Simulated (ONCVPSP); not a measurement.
**Scattering properties, ONCV potential for Ac**

ONCVPSP 4.0.1 input, shortened (lines: element, Z, core and valence counts, functional; n l f; lmax; l rc ep ncon nbas qcut; lloc lpopt rc5 dvloc0; l nproj debl; icmod fcfact rcfact), PBE, fully relativistic:

```
  Ac 89.00   15    2        4      upf
    1    0    2.00
    2    0    2.00
    2    1    6.00
    3    0    2.00
    3    1    6.00
    3    2   10.00
    4    0    2.00
    4    1    6.00
    4    2   10.00
    4    3   14.00
    5    0    2.00
    5    1    6.00
    5    2   10.00
    6    0    2.00
    6    1    6.00
    6    2    1.00
    7    0    2.00
    3
    0    3.45    0.00    4    7    1.50
    1    3.70    0.05    3    6    2.40
    2    3.15    0.00    4    8    4.70
    3    3.15    0.03    4    7    4.10
    2    5    3.15    0.00
    0    1    3.40
    1    1    2.30
    2    0    2.90
    3    2    2.60
    3    2.75    1.15
```

Open shells are filled in proportion to 2j + 1.

The phase is arctan(r·R′/R) of the radial function R(r), unwrapped; energies in Ha, scanned from -2 to 5 Ha. A pole is an energy at which the radial function vanishes at the test radius. The pseudo phase is shifted by a multiple of π to meet the all-electron one at the reference energy, and phase errors are pseudo minus all-electron; the curves can meet again beyond the range given. Levels narrower than the energy grid can be missing from the lists of poles.

A narrow feature of the pseudo curve, probably an extra level, lies near 0.06 Ha in the p3/2 channel; the grid steps over it, so the window and error are not given (n/a).

```csv
channel,radius (bohr),reference energy (Ha),"poles, all-electron","poles, pseudo",unbroken range about the reference energy with phases within 0.05 rad,phase error 1 Ha above the reference energy (rad)
s,3.49,-0.15,"-1.47, 0.76, 3.71","-0.27, 0.70, 2.42",-0.2 to 1.0,-0.031
p3/2,3.75,0.05,"-0.63, 1.16, 3.83","1.18, 3.08",n/a,n/a
p1/2,3.75,0.05,"-0.90, 0.90, 3.44","0.25, 1.07, 3.07",-0.2 to 0.1,-3.096
d5/2,3.19,-0.08,"0.46, 3.22","0.42, 2.79",-0.1 to 0.9,-0.059
d3/2,3.19,-0.09,"0.39, 3.11","0.42, 2.79",not even at the reference energy,-0.008
f7/2,3.19,0.03,"0.12, 1.89, 4.90","0.12, 1.98",-0.1 to 0.3,+0.292
f5/2,3.19,0.03,"0.09, 1.86, 4.86","0.10, 1.96",below 0.3,+0.294
```

Note: ghosts flagged at negative energy: s at -7.4 eV (a further GHOST(-) flag falls on a real empty level of the atom); GHOST(+) flagged for p3/2 at 2.50 eV, p1/2 at 7.0 eV. A true bound ghost makes a file unfit for plane-wave use.

Phases in the d3/2 channel:

```
E (Ha)  all-electron  pseudo
 -1.98         1.373   1.372
 -1.62         1.343   1.342
 -1.26         1.296   1.295
 -0.90         1.204   1.205
 -0.54         0.934   0.943
 -0.18        -0.634  -0.552
  0.18        -1.439  -1.419
  0.54        -1.636  -1.628
  0.90        -1.808  -1.814
  1.26        -2.292  -2.492
  1.62        -4.052  -4.253
  1.98        -4.477  -4.542
  2.34        -4.598  -4.640
  2.70        -4.662  -4.700
  3.06        -4.706  -4.752
  3.42        -4.747  -4.814
  3.78        -4.793  -4.936
  4.14        -4.863  -5.581
  4.50        -5.034  -7.458
  4.86        -6.208  -7.692
```

Cost: the ONCVPSP run behind this took 6.5 s of wall time on one thread (processor not recorded).
